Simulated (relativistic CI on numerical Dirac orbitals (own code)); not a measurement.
**One change at a time: Pa LXVII**

Base calculation: Dirac-Coulomb-Breit CI, separate exchange-only KLI orbitals for each configuration, model QED (radiative potential, 1s self-energy scaled to tabulated hydrogen-like ionisation energies), unscaled Slater integrals.

Configuration list (outside the closed core [Ne]): 3s2 3p6 3d7, 3s2 3p5 3d8, 3s2 3p4 3d9, 3s 3p6 3d8, 3p6 3d9, 3s 3p5 3d9, 3s2 3p6 3d6 4s, 3s2 3p6 3d6 4p, 3s2 3p4 3d8 4s, 3s2 3p6 3d6 4d, 3s2 3p4 3d8 4p, 3s2 3p5 3d7 4s, 3s2 3p6 3d6 4f, 3s2 3p4 3d8 4d, 3s2 3p5 3d7 4p, 3s 3p5 3d8 4s, 3s2 3p6 3d5 4s2, 3s 3p5 3d8 4p, 3s2 3p5 3d7 4d, 3s2 3p6 3d5 4s 4p, 3s 3p6 3d7 4s, 3s 3p5 3d8 4d, 3s2 3p5 3d7 4f, 3s2 3p6 3d6 5s, 3p6 3d8 4s, 3s2 3p6 3d5 4s 4d, 3s2 3p5 3d6 4s2, 3s2 3p6 3d6 5p, 3s 3p6 3d7 4p, 3p6 3d8 4p, 3s2 3p6 3d6 5d, 3s2 3p6 3d6 5f, 3s 3p6 3d6 4s2, 3s2 3p5 3d7 5s. Levels of other configurations are missing.

Variants: (1) P86 correlation estimate; (2) only the first 3 configurations. Shifts of the energy above 3s2 3p6 3d7 4F_9/2, in eV, for the lowest level and the first level of each name with at least 55 % of one term (blank where a level changes its place among those of its configuration and J or its character, or is not in the variant):

```tsv
Level	Base	Δ(1)	Δ(2)
3s2 3p6 3d7 4F_9/2	0.000	0.000	0.000
3s2 3p6 3d7 4F_7/2	180.861	0.000	-0.107
3s2 3p6 3d7 2H_11/2	199.072	0.000	+0.030
3s2 3p6 3d7 2F_7/2	210.160	0.000	+0.097
3s2 3p6 3d7 2F_5/2	215.120	0.000	+0.065
3s2 3p6 3d7 2D_3/2	240.678	+0.001	-0.122
3s2 3p6 3d7 4F_5/2	370.442	0.000	-0.167
3s2 3p6 3d7 2H_9/2	381.135	0.000	-0.052
3s2 3p5 3d8 4G°_11/2	635.725	+0.380	-1.276
3s2 3p5 3d8 2D°_5/2	651.376	+0.381	-0.463
3s2 3p5 3d8 4F°_9/2	660.451	+0.381	-0.488
3s2 3p5 3d8 2P°_3/2	696.777	+0.381	+0.272
3s2 3p5 3d8 4G°_9/2	826.748	+0.380	-1.137
3s2 3p5 3d8 2H°_11/2	853.013	+0.380	-1.103
```

At this charge energies of transitions that change n are usually good to better than 1 %, and those within a shell (Δn = 0) to a few per cent.

Ionisation energy from the two ground configurations alone: base 7693.68 eV; P86 correlation estimate 7695.91 eV. The NIST ASD value (theoretical) is 7690 eV.

LS names give the leading component of a level, which can be under half, so a name can repeat, a term be missing and a line seem to break the LS rules.

Cost: 3 timed runs behind this took 0.19 to 19 s of wall time each, on one thread (processor not recorded).
